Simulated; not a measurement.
`N#CC(N)O[SiH3]` + NH₃ → `N#CN` + `NCO[SiH3]`  (substitution at a C–C bond)

Calculated with an electronic-structure code (gas phase, PBE0-D4/def2-TZVP geometries, no zero-point term in ΔE). CCSD(T)/CBS is the MP2 limit (def2-TZVPP, def2-QZVPP) plus CCSD(T) − MP2 in def2-TZVPP, frozen cores. This one scheme is used for every species. Functionals use def2-TZVPP. Each species was taken in one conformer, which may not be the lowest.

```csv
level,ΔE (kcal/mol)
B97M-V,1.1
r2SCAN0-D4,0.4
revPBE,-1.0
r2SCANh,0.1
r2SCAN0,0.0
HF/def2-SVP,-2.7
MP2/def2-SVP,0.8
CCSD(T)/def2-SVP,0.8
```

(1) What does CCSD(T)/CBS give? (An estimate is asked.)

Largest T1 diagnostic among the species: 0.014.

Results:

(1) The program gave: +3.6 kcal/mol. The listed levels differ from it by -2.5, -3.2, -4.6, -3.5, -3.6, -6.3, -2.8, -2.8 kcal/mol.

Leaving LDA and LC-ωPBE aside and taking each functional with its dispersion term where it has one, the values, not all of them listed here, spread over 1.9 kcal/mol, from PBE-D4 to ωB97M-V. In def2-TZVPP, CCSD(T) changes the Hartree–Fock value by +3.4 kcal/mol (the triples alone add +0.5 kcal/mol) and MP2 changes it by +3.7 kcal/mol. The D4 term adds +1.5 kcal/mol with B3LYP and +0.9 kcal/mol with PBE0; it sums over pairs of atoms, weighted by their polarisabilities, and B3LYP, whose exchange is more repulsive, gets the larger term.

B3LYP here is the variant with VWN-RPA as its local correlation; programs differ in this.

CCSD(T)/CBS has its own doubt, a few kJ/mol and more with outer-core shells, so smaller differences from it don't rank the levels.

Wall times of runs on species here (4 to 12 atoms): LC-wPBE/def2-TZVPP single point (4 runs), 0.75 to 3.1 s each; r2SCAN0-D4/def2-TZVPP single point (4 runs), 0.86 to 6 s each; CCSD(T)/def2-QZVPP single point (2 runs), 10 to 25 s each; CCSD(T)/def2-TZVPP single point (4 runs), 1.6 s to 7.1 min each. They ran on 2 to 4 threads of various AMD EPYC and Arm Neoverse processors (where recorded). Some hosts were shared, and the program was a development build.
